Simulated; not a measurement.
Input:

Input:
```yaml
crystal:
  periodic: [false, false, false]
  atoms:
    - {symbol: Sn, position_ang: [0.00977870, -0.00779143, 0.36180530]}
    - {symbol: F, position_ang: [0.71090659, 1.33897926, -0.99659424]}
    - {symbol: F, position_ang: [-0.76523270, -1.29569354, -1.01343518]}
basis:
  gaussian:
    orbitals: def2-TZVPD
hamiltonian:
  xc: {name: wB97X}
total_charge: -1
magnetization: {spin_polarized: true, initial_magnetization: 1}
```

**Question.** Which total energy does the run end on?

**Answer.** -414.20904 Eh (wB97X/def2-TZVPD). The basis has 136 functions.
